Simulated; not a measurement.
Reactions of `FC1=CS[SiH2]1`.

Program: an electronic-structure code. Geometries: PBE0-D4/def2-TZVP. ΔE: electronic, gas phase. CCSD(T)/CBS adds triple-zeta CCSD(T) − MP2 to the extrapolated MP2 energy (def2 sets, frozen cores). This one scheme is used for every species, atoms too. Functionals use def2-TZVPP. No spin–orbit coupling; open shells (•) take unrestricted orbitals. Spin–orbit coupling would lower the free atoms: a little for C, F, S, Si.

| reaction | CCSD(T)/CBS(def2) (kJ/mol) |
| --- | --- |
| `FC1=CS[SiH2]1` → `F[SiH]1CC1=S` | -41 |
| `FC1=CS[SiH2]1` → 2 C• + F• + 3 H• + S• + Si• | 3003 |
| `FC1=CS[SiH2]1` + H₂ → `C1=CS[SiH2]1` + H–F | -119 |
| `FC1=CS[SiH2]1` → `FC1[SiH2]C1=S` | ? |

Problem. Fill in the missing values. (An estimate is asked.)

Solution. The calculation gave: `FC1=CS[SiH2]1` → `FC1[SiH2]C1=S`: +190.8 kJ/mol.

Largest T1 diagnostic: 0.017, for `FC1[SiH2]C1=S`.

Wall-clock times of runs on species here: PBE0-D4/def2-TZVP vibrational analysis (6 runs), 0.15 s to 8.4 min each. They ran on 2 threads of various AMD EPYC, Arm Neoverse and Intel Xeon processors (where recorded). Some shared hosts; development build.
